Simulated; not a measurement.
All-electron atom: the nitrogen ion N+ in [He] 2s2 2p1 3p1 (not the ground configuration).

Method: scalar-relativistic Kohn-Sham, MS2 meta-GGA, spin-polarised, spherical densities, finite nucleus; open shells are filled with parallel spins first; meta-GGA in the generalised Kohn-Sham scheme; Fermi nuclear charge, rms radius 2.5582 fm; computed with a radial shooting solver on a logarithmic mesh with Libxc functionals.

Energy parts (hartree):
part                      energy
total                  -53.31212
kinetic                 53.24631
electron-nucleus      -120.48338
Hartree                 19.86977
exchange-correlation    -5.94483

Orbitals (lengths in bohr, moments of r in powers of bohr; r(90%) holds 90 % of the orbital's charge):
[
 {"orbital": "1s up", "occ.": "1", "eigenvalue (hartree)": "-15.42571", "r(90%)": "0.410", "<1/r>": "6.653"},
 {"orbital": "1s down", "occ.": "1", "eigenvalue (hartree)": "-15.38898", "r(90%)": "0.409", "<1/r>": "6.663"},
 {"orbital": "2s up", "occ.": "1", "eigenvalue (hartree)": "-1.61755", "r(90%)": "1.81", "<1/r>": "1.240"},
 {"orbital": "2s down", "occ.": "1", "eigenvalue (hartree)": "-1.50604", "r(90%)": "1.85", "<1/r>": "1.213"},
 {"orbital": "2p up", "occ.": "1", "eigenvalue (hartree)": "-1.14436", "r(90%)": "1.89", "<1/r>": "1.135"},
 {"orbital": "3p up", "occ.": "1", "eigenvalue (hartree)": "-0.25255", "r(90%)": "6.24", "<1/r>": "0.3079"}
]

The highest occupied level is 3p up at -6.872 eV. The electron density at the nucleus is 214.4 e/bohr^3 (large components only). The spin density at the nucleus is 0.0285 e/bohr^3 (1s -0.2766, 2s 0.3051). Spin moment in Bohr magnetons: 2. The density falls to 0.001 e/bohr^3 at r = 4.52 bohr. Summed over all electrons, <r^2> = 25.51 bohr^2, which gives a Langevin (diamagnetic) susceptibility term of -20.2 x 10^-6 cm^3/mol.

Empty levels of this run are not shown, since the potential may be unsettled where no density lies.

Run time: the run behind this took 0.18 s of wall time on one thread (processor not recorded).
